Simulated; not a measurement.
Ideal-gas functions of CH3F2OSi, SMILES `[CH2][Si](O)(F)F` radical at 600 K and 1 bar, from a frequency run at PBE0-D4/def2-TZVP.

Molar mass 97.12 g/mol, point group Cs (symmetry number 1), electronic degeneracy 2, moments of inertia 124.303, 130.306, 135.835 u Å². Harmonic wavenumbers (cm⁻¹, unscaled): 49, 176, 230, 256, 334, 347, 370, 599, 730, 741, 791, 935, 937, 1000, 1393, 3164, 3262, 3930.

Use S(trans) = R[1.5 ln M + 2.5 ln T − 1.1517]; rotational temperatures θ = 24.2544 K / I; S(rot) = R[ln(√π/σ · √(T³/θAθBθC)) + 1.5]; for each mode x = 1.438777 ν̃/T, S = R[x/(eˣ − 1) − ln(1 − e⁻ˣ)] and H = RT x/(eˣ − 1); 1 cm⁻¹ = 0.0119627 kJ/mol; R = 8.31446 J/(mol·K).

Problem. By hand: the entropy, in J/(mol·K).

Solution. Translation 180.5. Rotation: θ = 0.1951, 0.1861, 0.1786 K, giving 118.0. Vibration, mode by mode: 26.12, 15.55, 13.37, 12.50, 10.38, 10.08, 9.58, 5.98, 4.65, 4.55, 4.14, 3.15, 3.14, 2.79, 1.32, 0.04, 0.03, 0.01, in all 127.4. Electronic 5.8. Sum 431.7 J/(mol·K).

Problem. By hand: H − E and G − E in kJ/mol, counted from the electronic energy.

Solution. Zero-point energy ½ × 19244 × 0.0119627 = 115.1; thermal vibration 37.7; translation, rotation and pV give 4 RT = 20.0. H − E = 172.8 kJ/mol, and G − E = 172.8 − 600 × 431.7/1000 = -86.2 kJ/mol.

Vibration gives 30 % of the entropy, 26.1 J/(mol·K) of it from the mode under 150 cm⁻¹: soft modes count most, and the harmonic formula is weakest for them. The sum counts one conformer and one mirror image; others add a mixing term.

Wall-clock times of runs on this molecule (8 atoms): PBE0-D4/def2-TZVP vibrational analysis, 86 s; PBE0-D4/def2-TZVP relaxation, 2.5 min. They ran on 4 threads of Arm Neoverse V2. The hosts were shared with other jobs. The program was a development build.
